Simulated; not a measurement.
The numbers below are computed, except where a source is named.
Ionisation ladder of lanthanum, from La I to La XXII. Each ion is in the ground configuration listed by NIST, and IE = E(next ion) - E(this ion). Code: a radial shooting solver on a logarithmic mesh with Libxc functionals. Model: scalar-relativistic Kohn-Sham, exchange-only LDA, spin-polarised, spherical densities, point nucleus; open shells are filled with parallel spins first (spin-orbit coupling, left out, can overturn this in heavy ions).

[
 {"species": "La I", "configuration": "[Xe] 5d1 6s2", "E (hartree)": "-8481.3926", "IE, Delta-SCF (eV)": "5.100", "-e(HOMO) (eV)": "2.525", "HOMO": "5d up", "<r> HOMO (bohr)": "3.05", "IE, NIST (eV)": "5.577", "kind": "exp.", "error (eV)": "-0.477"},
 {"species": "La II", "configuration": "[Xe] 5d2", "E (hartree)": "-8481.2051", "IE, Delta-SCF (eV)": "10.422", "-e(HOMO) (eV)": "6.959", "HOMO": "5d up", "<r> HOMO (bohr)": "2.98", "IE, NIST (eV)": "11.185", "kind": "exp.", "error (eV)": "-0.763"},
 {"species": "La III", "configuration": "[Xe] 5d1", "E (hartree)": "-8480.8221", "IE, Delta-SCF (eV)": "18.089", "-e(HOMO) (eV)": "14.092", "HOMO": "5d up", "<r> HOMO (bohr)": "2.64", "IE, NIST (eV)": "19.177", "kind": "exp.", "error (eV)": "-1.089"},
 {"species": "La IV", "configuration": "[Xe]", "E (hartree)": "-8480.1574", "IE, Delta-SCF (eV)": "49.203", "-e(HOMO) (eV)": "43.375", "HOMO": "5p", "<r> HOMO (bohr)": "1.76", "IE, NIST (eV)": "50.0", "kind": "semi-emp.", "error (eV)": "-0.747"},
 {"species": "La V", "configuration": "[Kr] 4d10 5s2 5p5", "E (hartree)": "-8478.3492", "IE, Delta-SCF (eV)": "61.137", "-e(HOMO) (eV)": "55.133", "HOMO": "5p down", "<r> HOMO (bohr)": "1.71", "IE, NIST (eV)": "62", "kind": "semi-emp.", "error (eV)": "-0.463"},
 {"species": "La VI", "configuration": "[Kr] 4d10 5s2 5p4", "E (hartree)": "-8476.1025", "IE, Delta-SCF (eV)": "73.288", "-e(HOMO) (eV)": "67.223", "HOMO": "5p down", "<r> HOMO (bohr)": "1.67", "IE, NIST (eV)": "74", "kind": "theory", "error (eV)": "-0.712"},
 {"species": "La VII", "configuration": "[Kr] 4d10 5s2 5p3", "E (hartree)": "-8473.4092", "IE, Delta-SCF (eV)": "90.022", "-e(HOMO) (eV)": "83.370", "HOMO": "5p up", "<r> HOMO (bohr)": "1.62", "IE, NIST (eV)": "88", "kind": "theory", "error (eV)": "+2.022"},
 {"species": "La VIII", "configuration": "[Kr] 4d10 5s2 5p2", "E (hartree)": "-8470.1009", "IE, Delta-SCF (eV)": "103.56", "-e(HOMO) (eV)": "96.783", "HOMO": "5p up", "<r> HOMO (bohr)": "1.59", "IE, NIST (eV)": "105", "kind": "theory", "error (eV)": "-1.4"},
 {"species": "La IX", "configuration": "[Kr] 4d10 5s2 5p1", "E (hartree)": "-8466.2953", "IE, Delta-SCF (eV)": "117.22", "-e(HOMO) (eV)": "110.42", "HOMO": "5p up", "<r> HOMO (bohr)": "1.55", "IE, NIST (eV)": "119", "kind": "theory", "error (eV)": "-1.8"},
 {"species": "La X", "configuration": "[Kr] 4d10 5s2", "E (hartree)": "-8461.9877", "IE, Delta-SCF (eV)": "151.98", "-e(HOMO) (eV)": "144.69", "HOMO": "5s", "<r> HOMO (bohr)": "1.40", "IE, NIST (eV)": "151", "kind": "semi-emp.", "error (eV)": "+0.6"},
 {"species": "La XI", "configuration": "[Kr] 4d10 5s1", "E (hartree)": "-8456.4025", "IE, Delta-SCF (eV)": "169.27", "-e(HOMO) (eV)": "161.78", "HOMO": "5s up", "<r> HOMO (bohr)": "1.37", "IE, NIST (eV)": "168.8", "kind": "semi-emp.", "error (eV)": "+0.5"},
 {"species": "La XII", "configuration": "[Kr] 4d10", "E (hartree)": "-8450.1818", "IE, Delta-SCF (eV)": "275.08", "-e(HOMO) (eV)": "261.17", "HOMO": "4d", "<r> HOMO (bohr)": "0.746", "IE, NIST (eV)": "275", "kind": "theory", "error (eV)": "+0.1"},
 {"species": "La XIII", "configuration": "[Kr] 4d9", "E (hartree)": "-8440.0728", "IE, Delta-SCF (eV)": "303.52", "-e(HOMO) (eV)": "289.29", "HOMO": "4d down", "<r> HOMO (bohr)": "0.734", "IE, NIST (eV)": "303", "kind": "theory", "error (eV)": "+0.5"},
 {"species": "La XIV", "configuration": "[Kr] 4d8", "E (hartree)": "-8428.9186", "IE, Delta-SCF (eV)": "332.58", "-e(HOMO) (eV)": "318.06", "HOMO": "4d down", "<r> HOMO (bohr)": "0.722", "IE, NIST (eV)": "332", "kind": "theory", "error (eV)": "+0.6"},
 {"species": "La XV", "configuration": "[Kr] 4d7", "E (hartree)": "-8416.6965", "IE, Delta-SCF (eV)": "362.21", "-e(HOMO) (eV)": "347.42", "HOMO": "4d down", "<r> HOMO (bohr)": "0.711", "IE, NIST (eV)": "364", "kind": "theory", "error (eV)": "-1.8"},
 {"species": "La XVI", "configuration": "[Kr] 4d6", "E (hartree)": "-8403.3853", "IE, Delta-SCF (eV)": "392.35", "-e(HOMO) (eV)": "377.33", "HOMO": "4d down", "<r> HOMO (bohr)": "0.701", "IE, NIST (eV)": "393", "kind": "theory", "error (eV)": "-0.6"},
 {"species": "La XVII", "configuration": "[Kr] 4d5", "E (hartree)": "-8388.9666", "IE, Delta-SCF (eV)": "431.89", "-e(HOMO) (eV)": "416.13", "HOMO": "4d up", "<r> HOMO (bohr)": "0.689", "IE, NIST (eV)": "431", "kind": "theory", "error (eV)": "+0.9"},
 {"species": "La XVIII", "configuration": "[Kr] 4d4", "E (hartree)": "-8373.0949", "IE, Delta-SCF (eV)": "464.06", "-e(HOMO) (eV)": "448.02", "HOMO": "4d up", "<r> HOMO (bohr)": "0.679", "IE, NIST (eV)": "464", "kind": "theory", "error (eV)": "+0.1"},
 {"species": "La XIX", "configuration": "[Kr] 4d3", "E (hartree)": "-8356.0411", "IE, Delta-SCF (eV)": "496.78", "-e(HOMO) (eV)": "480.48", "HOMO": "4d up", "<r> HOMO (bohr)": "0.670", "IE, NIST (eV)": "498", "kind": "theory", "error (eV)": "-1.2"},
 {"species": "La XX", "configuration": "[Kr] 4d2", "E (hartree)": "-8337.7849", "IE, Delta-SCF (eV)": "530.01", "-e(HOMO) (eV)": "513.47", "HOMO": "4d up", "<r> HOMO (bohr)": "0.661", "IE, NIST (eV)": "533", "kind": "theory", "error (eV)": "-3.0"},
 {"species": "La XXI", "configuration": "[Kr] 4d1", "E (hartree)": "-8318.3073", "IE, Delta-SCF (eV)": "563.71", "-e(HOMO) (eV)": "546.95", "HOMO": "4d up", "<r> HOMO (bohr)": "0.652", "IE, NIST (eV)": "566", "kind": "theory", "error (eV)": "-2.3"},
 {"species": "La XXII", "configuration": "[Kr]", "E (hartree)": "-8297.5915", "IE, Delta-SCF (eV)": "702.02", "-e(HOMO) (eV)": "684.80", "HOMO": "4p", "<r> HOMO (bohr)": "0.626", "IE, NIST (eV)": "696", "kind": "theory", "error (eV)": "+6.0"}
]

Reference values: NIST Atomic Spectra Database (exp. = measured, semi-emp. = semi-empirical, theory = theoretical value adopted there). Errors are taken from the NIST values before rounding. The ionisation energy per charge of the ion left behind rises most, in proportion, at La IV ([Xe]), from 6.030 to 12.301 eV. Against the entries that are not theoretical the mean signed error is -3.2 % and the largest -8.6 %. Open shells are spherical and high-spin; term and fine-structure splittings are not resolved. Spin-orbit splitting is averaged out at the scalar-relativistic level.

Time and hardware: 23 timed runs behind this needed 0.15 to 2.8 s of wall time each (median 0.19 s), on one thread (processor not recorded).
